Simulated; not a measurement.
Q: These are the eigenvalues of the occupied orbitals of an atom or ion with whole-number occupations (Ry). All-electron calculation, scalar-relativistic Kohn-Sham, revPBE, spin-unpolarised, spherical densities, finite nucleus; Fermi nuclear charge, rms radius of each element as measured or else 0.836 A^(1/3) + 0.57 fm. Program: a radial shooting solver on a logarithmic mesh with Libxc functionals.

orbital  eigenvalue
1s        -13780.32
2s        -2792.602
2p        -2112.258
3s        -746.3913
3p        -564.6313
3d        -452.0190
4s        -211.9135
4p        -153.0801
4d        -110.2182
4f        -70.11714
5s        -54.36754
5p        -34.86929
5d        -19.35429
6s         -9.75698
5f         -5.15054
6p         -4.63987
6d         -0.96648
6f         -0.03275

Which element is it, and in what charge state? The configuration may be excited.

A: Z = 111, roentgenium, charge 0: Rg in [Rn] 5f14 6d10 6f1. The list shows which subshells hold electrons but not how many an open one holds; the 1s level, -6890.2 hartree, gives Z - s = 117.4 by -(Z - s)^2/2, which with screening and relativity narrows Z to a few neighbours, and the depths of the outer levels then fix element, charge and occupations together.

Run time: the run behind this took 0.28 s (wall time) on one thread (processor not recorded).
